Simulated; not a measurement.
Computed with an electronic-structure code on PBE0-D4/def2-TZVP structures; ΔE is electronic, products minus reactants. CCSD(T)/CBS adds triple-zeta CCSD(T) − MP2 to the extrapolated MP2 energy (def2 sets, frozen cores). This one scheme is used for every species. Functionals use def2-TZVPP. B3LYP here is the variant with VWN-RPA as its local correlation; programs differ in this. HSE06 is defined as in plane-wave codes. Each species was taken in one conformer, which may not be the lowest.

`BN([SiH3])C=C` + `C=CS` → `BSC=C` + `C=CN[SiH3]`  (ligand exchange at a B–N bond)

`BN([SiH3])C=C`:

```xyz
13

B    -0.908   -0.474   -1.651
N    -0.255   -0.119   -0.455
Si   -0.499    1.470    0.276
C     0.604   -1.033    0.176
C     1.277   -0.824    1.303
H    -0.714   -1.562   -2.112
H    -1.636    0.313   -2.177
H    -1.057    1.313    1.643
H    -1.439    2.212   -0.589
H     0.800    2.182    0.372
H     0.687   -1.979   -0.349
H     1.226    0.103    1.863
H     1.913   -1.603    1.700
```

`C=CS`:

Cartesian coordinates in Å:
```
C 0.115 -0.044 1.135
C 0.197 -0.063 -0.190
S -1.133 0.355 -1.248
H -0.793 0.238 1.655
H 0.973 -0.316 1.737
H 1.117 -0.349 -0.687
H -0.476 0.178 -2.402
```

`BSC=C`:

Z-matrix (Å, degrees):
```
B
S 1 1.756
H 1 1.193 2 120.8
H 1 1.191 2 116.0 3 180.0
C 2 1.756 1 104.8 3 0.0
C 5 1.325 2 122.4 1 -179.7
H 5 1.085 2 115.3 1 0.4
H 6 1.084 5 122.0 2 0.0
H 6 1.083 5 120.5 2 -180.0
```

`C=CN[SiH3]`:

```xyz
11

C     0.285    0.409    2.107
C    -0.193    0.366    0.864
N     0.449   -0.144   -0.249
Si   -0.274   -0.394   -1.799
H     1.261    0.011    2.361
H    -0.300    0.856    2.898
H    -1.178    0.775    0.653
H     1.369   -0.515   -0.069
H     0.837   -0.562   -2.768
H    -1.152   -1.596   -1.866
H    -1.103    0.793   -2.131
```

```csv
level,ΔE (kcal/mol),difference from CCSD(T)/CBS
PBE-D4,4.5,-2.3
revPBE-D4,4.7,-2.1
PBE0-D4,5.0,-1.8
B3LYP-D4,6.1,-0.7
r2SCAN0-D4,5.1,-1.7
HSE06-D4,4.9,-1.9
BHLYP-D4,6.6,-0.2
CAM-B3LYP-D4,6.6,-0.2
r2SCANh,4.6,-2.2
BHLYP,5.6,-1.2
MP2/def2-SVP,7.5,0.7
HF/def2-TZVPP,5.7,-1.1
SCS-MP2/def2-TZVPP,6.9,0.1
CCSD(T)/def2-TZVPP,7.1,0.3
HF/def2-QZVPP,5.9,-0.9
MP2/CBS(def2),6.4,-0.4
CCSD(T)/CBS,6.8,0
```

Largest T1 diagnostic among the species: 0.014.

From BLYP to BHLYP (50 % exact exchange), in def2-TZVPP and without D4, ΔE moves by +1.5 kcal/mol. In def2-TZVPP, CCSD(T) changes the Hartree–Fock value by +1.4 kcal/mol (the triples alone add −0.1 kcal/mol) and MP2 changes it by +0.9 kcal/mol.

CCSD(T)/CBS has its own doubt, a few kJ/mol and more with outer-core shells, so smaller differences from it don't rank the levels.

Wall-clock times of runs on species here (7 to 13 atoms): revPBE-D4/def2-TZVPP single point (4 runs), 0.55 to 2.8 s each on 2 to 4 threads, plus one NVIDIA H100 GPU for one of the runs; CCSD(T)/def2-SVP single point (4 runs), 0.5 to 8 s each on 2 to 4 threads; CCSD(T)/def2-TZVPP single point (4 runs), 3.6 to 49 s each on 2 to 4 threads, plus one NVIDIA H100 GPU for 2 of the runs; CCSD(T)/def2-QZVPP single point (2 runs), 34 s to 5.6 min each on 2 to 4 threads, plus one NVIDIA H100 GPU for one of the runs. They ran on various AMD EPYC and Intel Xeon processors. The hosts and some GPUs were shared, so the times are rough. The program was a development build.
